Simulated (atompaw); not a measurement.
# ytterbium PAW (atompaw): all-electron and pseudo phase curves

atompaw 4.2.0.5 input, output lines left out:

```
Yb 70
LDA-PW scalarrelativistic loggrid 2001 logderivrange -3 5 201
6 6 5 4 0 0
6 1 0
5 2 1
4 3 13
0 0 0
c
c
c
c
c
v
c
c
c
c
v
c
c
v
v
3
3.00 2.80 2.85 2.35
y
2.15
n
y
0.45
n
y
2.8
n
y
1.15
n
custom rrkj vanderbiltortho gaussian
4 0 troulliermartins
3.00
3.00
3.00
3.00
3.00
3.00
0.60
0.60
```

The phase is arctan(r·u′/u) with u = r·R(r), unwrapped; energies in Ry, scanned from -3 to 5 Ry. A pole is an energy at which the radial function vanishes at the test radius. The pseudo phase is shifted by a multiple of π to meet the all-electron one at the reference energy, and phase errors are pseudo minus all-electron; the curves can meet again beyond the range given. Levels narrower than the energy grid can be missing from the lists of poles.

**Question.** For each channel, where are the poles, and over which energies does the pseudopotential scatter like the atom?

**Answer.**

| channel | radius (bohr) | reference energy (Ry) | poles, all-electron | poles, pseudo | unbroken range about the reference energy with phases within 0.05 rad | phase error 1 Ry above the reference energy (rad) |
| --- | --- | --- | --- | --- | --- | --- |
| s | 3.00 | -0.35 | 1.61 | 1.61 | below 4.1 | -0.001 |
| p | 3.00 | -0.10 | -2.22, 2.92 | -1.55, 3.03 | -1.4 to 4.8 | +0.001 |
| d | 3.00 | -0.15 | 0.43 | 0.43 | the whole range | -0.002 |
| f | 3.00 | -0.72 | -0.69, 3.20 | -0.69, 3.17 | below 4.6 | -0.000 |

Note: ghost state, extra bound levels that the all-electron valence spectrum of the same l lacks: p at -21.6 eV. A true bound ghost makes a file unfit for plane-wave use.

Phases in the d channel:

```csv
E (Ry),all-electron,pseudo
-3.00,1.373,1.371
-2.76,1.363,1.362
-2.52,1.353,1.351
-2.28,1.340,1.338
-2.04,1.324,1.323
-1.80,1.305,1.304
-1.56,1.280,1.278
-1.32,1.246,1.244
-1.08,1.196,1.194
-0.84,1.112,1.110
-0.60,0.940,0.938
-0.36,0.423,0.422
-0.12,-0.812,-0.812
0.12,-1.351,-1.351
0.36,-1.535,-1.537
0.60,-1.633,-1.635
0.84,-1.703,-1.706
1.08,-1.766,-1.769
1.32,-1.834,-1.837
1.56,-1.919,-1.922
1.80,-2.044,-2.048
2.04,-2.258,-2.263
2.28,-2.685,-2.690
2.52,-3.396,-3.398
2.76,-3.960,-3.960
3.00,-4.242,-4.243
3.24,-4.391,-4.392
3.48,-4.481,-4.482
3.72,-4.541,-4.543
3.96,-4.585,-4.587
4.20,-4.619,-4.621
4.44,-4.646,-4.649
4.68,-4.669,-4.672
4.92,-4.689,-4.693
```

Run time: the atompaw run behind this needed 53 s (wall time) on one thread (processor not recorded).
